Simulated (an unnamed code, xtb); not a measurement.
Two isomers of C3H9ClOSi2

Structure I is `Cl[SiH2]O[SiH2]C1CC1`, a singlet and structure II is `C=C(C)[Si@H](Cl)O[SiH3]`, a singlet. Both are isolated molecules in the gas phase, relaxed with r2SCAN-D4/def2-SVP; each stands in its lowest conformer found.

**Question.** Which of the two would you expect CCSD(T)/def2-SVP + ΔMP2/def2-TZVPP electronic energies to favour?

**Answer.** Structure II; the calculation gives E(II) − E(I) = −0.341 eV.

How the difference moves with the method:

```json
{"level": "GFN2-xTB", "geometry": "GFN2-xTB", "E(II) − E(I) (eV)": "+0.208", "departure from the last row (eV)": "+0.549", "job, with rough time for the two": "optimisation"}
{"level": "HF/STO-3G", "geometry": "GFN2-xTB", "E(II) − E(I) (eV)": "+0.093", "departure from the last row (eV)": "+0.435", "job, with rough time for the two": "single point, 0.76 s"}
{"level": "r2SCAN-D4/def2-SVP//GFN2-xTB", "geometry": "GFN2-xTB", "E(II) − E(I) (eV)": "−0.128", "departure from the last row (eV)": "+0.213", "job, with rough time for the two": "single point, 7.8 s"}
{"level": "r2SCAN-D4/def2-SVP", "geometry": "r2SCAN-D4/def2-SVP", "E(II) − E(I) (eV)": "−0.198", "departure from the last row (eV)": "+0.144", "job, with rough time for the two": "optimisation, 4.7 min"}
{"level": "HF/def2-SVP", "geometry": "r2SCAN-D4/def2-SVP", "E(II) − E(I) (eV)": "−0.311", "departure from the last row (eV)": "+0.030", "job, with rough time for the two": "part of the CCSD(T) run"}
{"level": "MP2/def2-SVP", "geometry": "r2SCAN-D4/def2-SVP", "E(II) − E(I) (eV)": "−0.195", "departure from the last row (eV)": "+0.146", "job, with rough time for the two": "part of the CCSD(T) run"}
{"level": "CCSD(T)/def2-SVP", "geometry": "r2SCAN-D4/def2-SVP", "E(II) − E(I) (eV)": "−0.308", "departure from the last row (eV)": "+0.033", "job, with rough time for the two": "single point"}
{"level": "CCSD(T)/def2-SVP + ΔMP2/def2-TZVPP", "geometry": "r2SCAN-D4/def2-SVP", "E(II) − E(I) (eV)": "−0.341", "departure from the last row (eV)": "", "job, with rough time for the two": "single point, 2.5 min"}
```

As drawn, II has 1 C=C in place of 2 C–C. Structure I has a 3-membered ring, II no ring.

GFN2-xTB, HF/STO-3G put the two in the other order. The largest departure from CCSD(T)/def2-SVP + ΔMP2/def2-TZVPP is that of GFN2-xTB, 0.549 eV. A small imaginary or near-zero mode remains, so no thermal terms are given. The last row adds to CCSD(T) the change of the MP2 difference between the two basis sets, here −0.033 eV.

The correlated steps freeze 19 core orbitals. Codes used: unnamed code, xtb 6.7.1; the last row on 4 threads of Arm Neoverse N1 on a shared host.

Wall-clock times with 16 atoms in the input: unnamed code (10 runs), 0.38 s to 4 min each. They ran on 4 threads of Arm Neoverse N1. Each time covers all that its run computed. The machines were shared, so the times are rough. The unnamed code was a development build.
